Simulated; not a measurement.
The same redistribution along the group B, Al, Ga, In.

Gas-phase electronic energies from the program, PBE0-D4/def2-TZVP geometries. CCSD(T)/CBS adds triple-zeta CCSD(T) − MP2 to the extrapolated MP2 energy (def2 sets, frozen cores). This one scheme is used for every species. Functionals use def2-TZVPP. Elements past krypton have def2 core potentials. For Ga, In, Mg outer-core shells are correlated without core-valence functions, which leaves a few kJ/mol of doubt a bond. Scalar relativity is left out up to krypton. Each species was taken in one conformer, which may not be the lowest.

```
                                                                                   reaction  ωB97X-V (kJ/mol)  B2PLYP (kJ/mol)  r2SCAN-D4 (kJ/mol)  CCSD(T)/CBS(def2) (kJ/mol)
                              `NB(N)N` + `[CH3][Mg][N](C)C` → `CB(N)N` + `C[N](C)[Mg][NH2]`                -4               -4                  -4                          -2
`[NH2][Al]([NH2])[NH2]` + `[CH3][Mg][N](C)C` → `[CH3][Al]([NH2])[NH2]` + `C[N](C)[Mg][NH2]`                 8                9                   7                          12
`[NH2][Ga]([NH2])[NH2]` + `[CH3][Mg][N](C)C` → `[CH3][Ga]([NH2])[NH2]` + `C[N](C)[Mg][NH2]`               -35              -35                 -36                         -32
`[NH2][In]([NH2])[NH2]` + `[CH3][Mg][N](C)C` → `[CH3][In]([NH2])[NH2]` + `C[N](C)[Mg][NH2]`               -51              -52                 -52                         -48
```

Largest T1 diagnostic: 0.014, for `[NH2][In]([NH2])[NH2]`.

Wall-clock times of runs on species here (10 to 14 atoms): PBE0-D4/def2-TZVPP single point (10 runs), 1.2 to 4.3 s each; wB97X-V/def2-TZVPP single point (10 runs), 3.1 to 13 s each; PBE0-D4/def2-TZVP relaxation (10 runs), 9.5 to 66 s each; PBE0-D4/def2-TZVP vibrational analysis (9 runs), 72 s to 3.9 min each. They ran on 2 to 4 threads of various AMD EPYC, Arm Neoverse and Intel Xeon processors (where recorded). Some hosts were shared, so the times are rough. The program was a development build.
